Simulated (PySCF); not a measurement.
Species: C₈H₉ (doublet state).
Geometry (GFN2-xTB, Å), atoms numbered from 1 in this order:
```
atom  x, y, z in Å
C1    -3.4828   -1.9275   -0.3940
C2    -2.0870   -1.5099   -0.2411
C3    -1.9756    0.0276    0.0373
C4    -0.6003    0.4201    0.1977
C5     0.5731    0.6788    0.3241
C6     1.8794    1.0145    0.4840
C7     3.0413    1.3057    0.6328
C8     4.4285    1.6549    0.8180
H9    -4.0782   -2.1645    0.4669
H10   -3.9824   -1.8207   -1.3379
H11   -1.6152   -2.0271    0.5980
H12   -1.5164   -1.7159   -1.1504
H13   -2.4222    0.5740   -0.7982
H14   -2.5355    0.2660    0.9462
H15    5.0672    0.8216    0.5224
H16    4.6177    1.8892    1.8663
H17    4.6814    2.5252    0.2111
```

The hyperfine couplings belong to this conformer and change with its torsions.

The species is `[CH2]CCC#CC#CC` [radical].

Method used: PySCF, UKS B3LYP, pcH-1 on C H, non-relativistic, mean-field spin-orbit, GIAO. One conformer (not necessarily the lowest) at the GFN2-xTB geometry, without solvent, vibrations or thermal averaging. A GFN2-xTB geometry isn't a minimum of the functional, and hyperfine couplings can be far from their values at a DFT geometry. No stability test was run, so a lower SCF solution isn't excluded.

Largest spin populations (Mulliken): C1 (+1.08) and C2 (-0.09). C1 is the only atom above +0.15. The positive populations add up to 1.18 and the negative ones to -0.18, together 2S = 1. The angles at C1 add up to 359.0°, so it is planar; its axial dipolar tensor and the negative couplings of its protons fit spin in a p orbital normal to that plane.

Q: Find Q in a(H) = Q·ρ(C) for the protons on the planar carbons that carry spin.

A: 
```csv
H,C,ρ(C),a(H) (G),a/ρ (G)
H9,C1,+1.078,-22.05,-20.5
H10,C1,+1.078,-22.03,-20.4
```

These protons share one ρ (within 0.01), so their mean ratio, Q = -20.4 G, is no test of linearity. In every row coupling and population have opposite signs.

Q: List the C–H protons on four-coordinate carbons next to a three-coordinate spin centre, with their couplings and θ (C–H bond against the normal to the plane of the centre's neighbours, projected along the bond that joins the two).

A: 
```
β H  on  centre  θ (°)  cos²θ   a (G)
H11  C2      C1     61   0.23  +12.16
H12  C2      C1     60   0.25  +13.27
```

Couplings in gauss use g_iso = 2.0026.

Timing: the PySCF run behind this (17 atoms in its input) took 80 s of wall time on one thread of Arm Neoverse V2, with a peak memory of 0.96 GiB. The host was shared, so the time is rough.
